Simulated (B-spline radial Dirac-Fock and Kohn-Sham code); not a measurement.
Binding energies of V⁺

System: the V⁺ ion in the configuration 1s2 2s2 2p6 3s2 3p6 3d4, inside a Watson sphere of charge -1 and radius 2.2 Å (a model of the Madelung potential; inside it an electron's potential energy is raised by 6.5 eV); nuclear rms radius 3.6002 fm (A = 51).

Input file task.json (cfg lists n, l and occupation; rrms is the nuclear radius in fm):

```json
{"items": [{
  "Z": 23,
  "q": 1,
  "cfg": [[1, 0, 2], [2, 0, 2], [2, 1, 6], [3, 0, 2], [3, 1, 6], [3, 2, 4]],
  "A": 51,
  "rrms": 3.6002,
  "watson": [-1, 2.2],
  "do": ["binding"]
}]}
```

Command: `python xray_run.py task.json out`

Calculated with a radial B-spline solver, using ΔSCF Dirac-Fock with Breit, self-energy and vacuum polarisation, finite nucleus, configuration average. Correlation energy is missing from these numbers. Energies are counted from the vacuum level.

All terms are in eV, carry their sign (relaxation lowers the binding energy) and add up to the binding energy; ⟨r⟩ is the mean radius of the orbital in the initial state.

```
subshell  −ε (Koopmans)  relaxation  Breit  self-energy  vacuum polarisation  binding energy  ⟨r⟩ (bohr)
       K         5519.3      -39.15  -5.22        -2.57                 0.20          5472.6       0.066
      L1          653.5      -17.20  -0.32        -0.24                 0.02           635.7       0.306
      L2          546.9      -18.57  -0.55         0.04                 0.00           527.8       0.271
      L3          539.7      -18.41  -0.34         0.02                 0.00           520.9       0.274
      M1          83.93       -4.61  -0.03        -0.03                 0.00               ?       0.957
      M2          52.33       -4.11  -0.05         0.00                 0.00           48.17       1.028
      M3          51.45       -4.03  -0.03         0.00                 0.00           47.39       1.036
    M4,5           8.22       -2.16   0.01         0.00                 0.00            6.07       1.509
```

**Question.** Which binding energy belongs in the row of M1?

**Answer.** 79.25 eV, the sum of the terms in that row (to rounding).

For the deepest level, K (1s), the Breit terms make up -0.095 % of the binding energy, QED -0.043 % and orbital relaxation -0.715 %.

Spin-orbit splittings: 2p 6.91 eV, 3p 0.78 eV.
